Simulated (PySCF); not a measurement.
**Finite-field polarisability of Bi⁺ (bismuth, charge +1)**

[Xe] 4f14 5d10 6s2 6p2, high-spin 3P determinant. Computed with PySCF 2.14 in ANO-RCC-VTZP, with the spin-free X2C one-electron Hamiltonian (Gaussian nucleus). Frozen: [Xe] 4f14 5d10. Energy changes in a uniform field (μhartree):

```
axis  F (au)        HF       MP2      CCSD   CCSD(T)
   x  0.0031  -101.831  -101.149  -101.138  -101.112
   x  0.0062  -407.333  -404.603  -404.557  -404.455
   y  0.0028   -99.126   -98.776   -98.810   -98.795
   y  0.0056  -396.609  -395.204  -395.339  -395.278
```

By symmetry the remaining axis equals y.

**Question.** Derive α along x at CCSD(T) from the two fields.

**Answer.** With ΔE = −αF²/2 − γF⁴/24, α = −(16 ΔE(F) − ΔE(2F))/(6F²) = 21.04 bohr³.

**Question.** And the mean polarisability at each level?

**Answer.** The components xx, yy, zz at CCSD(T) are 21.04, 25.20, 25.20, the third axis being equal by symmetry to one of the two computed. Means: HF 23.92, MP2 23.81, CCSD 23.82, CCSD(T) 23.81 bohr³.

Spin-orbit coupling is strong in this species (close to jj coupling), so the high-spin LS determinant is a model state, not a physical level.

The basis has no added diffuse functions, which lowers α.
